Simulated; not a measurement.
Numerical settings for neutral californium, [Rn] 5f10 7s2. Method: scalar-relativistic Kohn-Sham, LDA (Slater exchange, Perdew-Wang correlation), spin-polarised, spherical densities, finite nucleus; open shells are filled with parallel spins first (spin-orbit coupling, left out, can overturn this in heavy ions); Fermi nuclear charge, rms radius 5.84 fm (estimated from 0.836 A^(1/3) + 0.57 fm); computed with a radial shooting solver on a logarithmic mesh with Libxc functionals. The defaults (mesh step 0.008 in ln r, mesh end at 40 bohr or more with all orbitals vanishing there, Anderson mixing 0.5 over 9 steps, residual threshold near 1e-9 with the energy settled to 1e-9 hartree or 1e-11 of itself, here a cap of 94 iterations) give E = -32897.162 hartree and 5f at -3.089 eV in 16 iterations. Run on one thread of a shared host, so times are rough (Arm Neoverse V1): 0.39 s of CPU time, 0.39 s wall, 16 iterations on 2440 mesh points. Changes against that run (0 stands for a change within the tolerance of the run):

setting,iterations,converged,E (mhartree),e(5f) (meV),CPU (s)
mesh step in ln r 0.02,16,yes,+0.00319,0,0.17
mesh step in ln r 0.05,16,yes,+0.718,-0.0796,0.08
mesh step in ln r 0.012,16,yes,0,0,0.26
mesh end (bohr) 3,14,level above zero,+3.66e+03,+2.01e+04,0.28
mesh end (bohr) 5,14,level above zero,+257,+3.58e+03,0.3
residual threshold 1e-13,25,yes,0,0,0.46
residual threshold 1e-16,94,no,0,0,0.9
mixing 0.01,94,no,+1.91e+03,-5.43e+04,2.8
"linear mixing, mixing 0.05",94,no,-20.6,-26.2,2.1
"linear mixing, mixing 0.8",94,no,+6.13e+04,+3.09e+03,4.2
mixing history 2,25,yes,0,0,0.54
iteration cap 8,8,no,+0.00677,+7.19,0.23

Settled on a wrong energy, with an occupied level pushed above zero by the early mesh end: mesh end (bohr) 3 (+3.66 hartree); mesh end (bohr) 5 (+0.257 hartree). Apart from these: no run marked as converged misses the energy by more than 1 mhartree. A mesh that ends early acts as a hard wall.
